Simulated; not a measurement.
Results of a calculation; reference values are marked as such.
Ionisation ladder of thallium, from Tl22+ to Tl43+. Each ion is in the ground configuration listed by NIST, and IE = E(next ion) - E(this ion). Code: a radial shooting solver on a logarithmic mesh with Libxc functionals. Model: Dirac Kohn-Sham, PBE, spin-unpolarised, spherical densities, finite nucleus; open shells fill j = l - 1/2 first; Fermi nuclear charge, rms radius 5.4759 fm.

species   configuration  IE, Delta-SCF (eV)  -e(HOMO) (eV)   HOMO  IE, NIST (eV)    kind  error (eV)
Tl22+    [Kr] 4d10 4f13              669.36         645.55  4f7/2            640  theory       +29.4
Tl23+    [Kr] 4d10 4f12              717.77         693.36  4f7/2            700  theory       +17.8
Tl24+    [Kr] 4d10 4f11              767.39         742.38  4f7/2            760  theory        +7.4
Tl25+    [Kr] 4d10 4f10              818.18         792.59  4f7/2            820  theory        -1.8
Tl26+     [Kr] 4d10 4f9              870.13         843.96  4f7/2            880  theory        -9.9
Tl27+     [Kr] 4d10 4f8              923.22         896.49  4f7/2            930  theory        -6.8
Tl28+     [Kr] 4d10 4f7              977.44         950.14  4f7/2            990  theory       -12.6
Tl29+     [Kr] 4d10 4f6              1039.4         1011.4  4f5/2           1060  theory       -20.6
Tl30+     [Kr] 4d10 4f5              1096.2         1067.6  4f5/2           1110  theory       -13.8
Tl31+     [Kr] 4d10 4f4              1154.1         1125.0  4f5/2           1170  theory       -15.9
Tl32+     [Kr] 4d10 4f3              1213.1         1183.5  4f5/2           1230  theory       -16.9
Tl33+     [Kr] 4d10 4f2              1273.2         1243.0  4f5/2           1290  theory       -16.8
Tl34+     [Kr] 4d10 4f1              1334.3         1303.6  4f5/2           1350  theory       -15.7
Tl35+         [Kr] 4d10              1626.5         1597.6  4d5/2           1625  theory        +1.5
Tl36+          [Kr] 4d9              1684.8         1655.6  4d5/2           1681  theory        +3.8
Tl37+          [Kr] 4d8              1743.7         1714.2  4d5/2           1740  theory        +3.7
Tl38+          [Kr] 4d7              1803.2         1773.3  4d5/2           1802  theory        +1.2
Tl39+          [Kr] 4d6              1863.2         1833.1  4d5/2           1862  theory        +1.2
Tl40+          [Kr] 4d5              1923.8         1893.4  4d5/2           1920  theory        +3.8
Tl41+          [Kr] 4d4              2016.3         1985.1  4d3/2           2014  theory        +2.3
Tl42+          [Kr] 4d3              2079.0         2047.5  4d3/2           2075  theory        +4.0
Tl43+          [Kr] 4d2              2142.3         2110.5  4d3/2           2140  theory        +2.3

Reference values: NIST Atomic Spectra Database (exp. = measured, semi-emp. = semi-empirical, theory = theoretical value adopted there). The ionisation energy per charge of the ion left behind rises most, in proportion, at Tl35+ ([Kr] 4d10), from 38.122 to 45.182 eV. Spin polarisation and multiplet splitting are left out, so open shells lie too high by an amount that depends on their filling.

Beside tabulated values, note that spin-unpolarised runs miss the spin-polarisation part of the exchange energy of open shells.

Run times: 23 timed runs behind this took 0.09 to 0.11 s of wall time each (median 0.1 s), on one thread (processor not recorded).
